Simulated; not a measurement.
Values are calculated unless marked as measured or tabulated.
All-electron atom: U1.75+ in [Rn] 5f(up 1.5, down 1.5) 6d(up 0.5, down 0.5) 7s(up 0.25, down 0) (fractional occupations, a model configuration).

Code: a radial shooting solver on a logarithmic mesh with Libxc functionals. Model: scalar-relativistic Kohn-Sham, PBE, spin-polarised, spherical densities, point nucleus.

Energy parts (hartree):
part                       energy
total                 -27978.5040
kinetic                32950.8831
electron-nucleus      -70831.6448
Hartree                10373.8310
exchange-correlation    -471.5732

Orbitals (lengths in bohr, moments of r in powers of bohr; <r^-3> diverges for s and p1/2; r(max) is where P^2 peaks; r(90%) holds 90 % of the orbital's charge):
orbital  occ.  eigenvalue (hartree)  r(90%)      <r>    r(max)  <r^-3>
1s up       1             -4267.413  0.0253  0.01363  0.008112       -
1s down     1             -4267.413  0.0253  0.01363  0.008112       -
2s up       1             -798.2258  0.0895  0.05726   0.04826       -
2s down     1             -798.2258  0.0895  0.05726   0.04826       -
2p up       3             -662.7310  0.0874  0.05340   0.04127   47540
2p down     3             -662.7310  0.0874  0.05340   0.04127   47540
3s up       1             -201.8456   0.217   0.1478    0.1366       -
3s down     1             -201.8456   0.217   0.1478    0.1366       -
3p up       3             -164.2542   0.228   0.1521    0.1395   11530
3p down     3             -164.2541   0.228   0.1521    0.1395   11530
3d up       5             -131.7669   0.214   0.1383    0.1140    1280
3d down     5             -131.7669   0.214   0.1383    0.1140    1280
4s up       1             -51.74700   0.458   0.3201    0.3043       -
4s down     1             -51.74694   0.458   0.3201    0.3043       -
4p up       3             -39.47484   0.498   0.3449    0.3254    3031
4p down     3             -39.47477   0.498   0.3449    0.3254    3031
4d up       5             -27.16252   0.529   0.3580    0.3285   306.6
4d down     5             -27.16244   0.529   0.3580    0.3285   306.6
4f up       7             -14.11219   0.550   0.3546    0.2855   68.44
4f down     7             -14.11211   0.550   0.3546    0.2855   68.44
5s up       1             -11.81564   0.941   0.6669    0.6329       -
5s down     1             -11.81554   0.941   0.6669    0.6329       -
5p up       3              -8.02781    1.07   0.7513    0.7037   715.0
5p down     3              -8.02769    1.07   0.7513    0.7037   715.0
5d up       5              -4.05019    1.29   0.8832    0.7963   58.80
5d down     5              -4.04997    1.29   0.8832    0.7963   58.80
5f up     1.5              -0.53407    2.38    1.460     1.060   5.503
5f down   1.5              -0.53297    2.37    1.456     1.060   5.520
6s up       1              -2.17307    2.09    1.471     1.349       -
6s down     1              -2.17243    2.09    1.470     1.349       -
6p up       3              -1.26730    2.61    1.810     1.613   114.9
6p down     3              -1.26569    2.60    1.808     1.613   115.3
6d up     0.5              -0.46327    4.21    2.800     2.302   4.809
6d down   0.5              -0.45833    4.20    2.791     2.293   4.865
7s up    0.25              -0.49751    5.11    3.585     3.231       -
7s down     0              -0.49105    5.10    3.580     3.232       -

The highest occupied level is 6d down at -12.472 eV. The configuration is held as typed, so some empty levels lie below it. The density falls to 0.001 e/bohr^3 at r = 4.25 bohr. Summed over all electrons, <r^2> = 66.01 bohr^2, which gives a Langevin (diamagnetic) susceptibility term of -52.3 x 10^-6 cm^3/mol.

Run time: the run behind this took 0.34 s of wall time on one thread (processor not recorded).
